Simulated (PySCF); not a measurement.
[Ga(CCH)4]-: computed shieldings and shifts

[Ga(CCH)4]-, [C8H4Ga]-.

Geometry (Å), atoms numbered from 1 in this order:
```xyz
13

Ga   -0.005   -0.003    0.000
C    -0.001   -0.012    1.977
C     0.006   -0.018    3.200
H     0.007   -0.025    4.274
C     1.859   -0.013   -0.659
C     3.012   -0.018   -1.063
H     4.027   -0.025   -1.417
C    -0.924    1.622   -0.650
C    -1.491    2.630   -1.048
H    -1.989    3.516   -1.395
C    -0.943   -1.610   -0.668
C    -1.515   -2.608   -1.083
H    -2.013   -3.488   -1.445
```

Total charge -1.

GIAO calculations in PySCF 2.14 on the PBE0-D3(BJ)/def2-SVP structure: isolated species, non-relativistic, equivalent atoms averaged; basis pcSseg-1 (pcSseg-2 on Ga).

Question: Give the isotropic shieldings (ppm) with B3LYP, PBE, PBE0.

Answer: 
| atoms | environment | B3LYP | PBE | PBE0 |
| --- | --- | --- | --- | --- |
| Ga1 | Ga bonded to 4 C | 1584 | 1546 | 1604 |
| C2/C5/C8/C11 | carbon bonded to C, Ga | 69.8 | 72.6 | 74.5 |
| C3/C6/C9/C12 | carbon bonded to C, H | 95.4 | 98.1 | 97.2 |
| H4/H7/H10/H13 | hydrogen on a carbon bonded to C | 30.48 | 30.27 | 30.28 |
| HOMO–LUMO gap (eV) | – | 7.53 | 5.87 | 8.00 |

Question: And the chemical shifts, against references computed in the same way?

Answer: 
| atoms | nucleus, reference | B3LYP | PBE | PBE0 |
| --- | --- | --- | --- | --- |
| Ga1 | $^{71}$Ga, [Ga(H2O)6]3+ | 215 | 202 | 213 |
| C2/C5/C8/C11 | $^{13}$C, TMS | 109.4 | 107.4 | 109.9 |
| C3/C6/C9/C12 | $^{13}$C, TMS | 83.8 | 81.9 | 87.2 |
| H4/H7/H10/H13 | $^{1}$H, TMS | 0.90 | 0.92 | 0.99 |

Question: Which part of the shielding of Ga1 depends on the functional?

Answer: Diamagnetic: B3LYP 2649, PBE 2652, PBE0 2650 ppm; paramagnetic: B3LYP -1065, PBE -1106, PBE0 -1045 ppm. The diamagnetic part, set mainly by inner electrons, hardly moves; the paramagnetic part goes with low-lying magnetically allowed excitations and carries the spread.

Question: What couplings does PBE/pcJ-1 (pcSseg-1 on Ga) (without the spin–dipole term) give?

Answer: $^{1}J$(C3,H4) = 219.8, $^{2}J$(C2,H4) = 36.0 Hz (averaged over equivalent pairs; isotopes $^{13}$C, $^{1}$H).

Relativistic effects, spin–orbit coupling among them, are left out; they matter for Ga and for the light atoms bonded to it.

Wall time of the runs with 13 atoms in the input: B3LYP/pcSseg-1 Ga:pcSseg-2 NMR shielding, 70 s; PBE/pcJ-1 Ga:pcSseg-1 indirect spin-spin coupling, 73 s; PBE/pcSseg-1 Ga:pcSseg-2 NMR shielding, 77 s; PBE0/pcSseg-1 Ga:pcSseg-2 NMR shielding, 93 s. They ran on one thread of Arm Neoverse N1. This isn't a like-for-like benchmark. The hosts were shared with other jobs, which can slow a run.
